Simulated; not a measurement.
Reactions of ClFGaH2N, SMILES `[NH2][Ga]([F])[Cl]`.

Calculated with an electronic-structure code (gas phase, PBE0-D4/def2-TZVP geometries, no zero-point term in ΔE). CCSD(T)/CBS adds triple-zeta CCSD(T) − MP2 to the extrapolated MP2 energy (def2 sets, frozen cores). This one scheme is used for every species, atoms too. Functionals use def2-TZVPP. No spin–orbit coupling; open shells (•) take unrestricted orbitals. Spin–orbit coupling would lower the free atoms: a little for Cl, F; clearly for Ga. Elements past krypton have def2 core potentials. Bonds to Br, Ga, Hf are less sure, by a few kJ/mol each and by 10 to 20 or more in all where they break to atoms, as the def2 sets lack core-valence functions. Scalar relativity is left out up to krypton. One conformer a species, not always the lowest.

| reaction | B2PLYP (kJ/mol) | HF/CBS(def2) (kJ/mol) | PBE-D4 (kJ/mol) | CCSD(T)/CBS(def2) (kJ/mol) |
| --- | --- | --- | --- | --- |
| `[NH2][Ga]([F])[Cl]` + CH₃OH → `C[O][Ga]([NH2])[F]` + HCl | 62 | 76 | 64 | 62 |
| `[NH2][Ga]([F])[Cl]` + `CC(C)(C)O[Si]O` → `CC(C)(C)[O][Ga]([F])[Cl]` + `N[Si]O` | 29 | 34 | 26 | 31 |
| `[NH2][Ga]([F])[Cl]` + `C=C([SiH3])Br` → `[NH2][Ga]([Cl])[Br]` + `C=C(F)[SiH3]` | -14 | -30 | -20 | -12 |
| `[NH2][Ga]([F])[Cl]` + `[F][Hf]([F])([F])[Cl]` → `[NH2][Ga]([Cl])[Cl]` + `[F][Hf]([F])([F])[F]` | -51 | -47 | -55 | -52 |
| `[NH2][Ga]([F])[Cl]` + HBr → `[NH2][Ga]([Cl])[Br]` + H–F | -40 | -40 | -45 | -51 |
| `[NH2][Ga]([F])[Cl]` + NH₃ → `[NH2][Ga]([NH2])[F]` + HCl | 81 | 92 | 81 | 76 |
| `[NH2][Ga]([F])[Cl]` + `BCO[SiH3]` → `[NH2][Ga]([F])[O][SiH3]` + `BCCl` | 14 | 19 | 21 | 11 |
| `[NH2][Ga]([F])[Cl]` → Cl• + F• + Ga• + 2 H• + N• | 1914 | 1330 | 1973 | 1952 |
| `[NH2][Ga]([F])[Cl]` + `CBS` → `[NH2][Ga]([F])[SH]` + `CBCl` | 21 | 25 | 19 | 19 |
| `[NH2][Ga]([F])[Cl]` + `FC(F)(F)C1=CC(C(F)(F)F)=[O+][Al-]([F])([F])[O]1` → `FC(F)(F)C1=CC(C(F)(F)F)=[O+][Ga-]([F])([Cl])[O]1` + `[NH2][Al]([F])[F]` | 53 | 56 | 55 | 54 |

Largest T1 diagnostic: 0.016, for `[F][Hf]([F])([F])[F]`.

Wall-clock times of runs on species here (2 to 17 atoms): PBE-D4/def2-TZVPP single point (26 runs), 0.2 to 15 s each on 2 to 11 threads, plus one NVIDIA H100 GPU for 4 of the runs; PBE0-D4/def2-TZVP vibrational analysis (19 runs), 1.2 s to 3.8 min each on 2 to 4 threads. They ran on various AMD EPYC, Arm Neoverse and Intel Xeon processors (where recorded). Some hosts and some GPUs were shared, so the times are rough. The program was a development build.
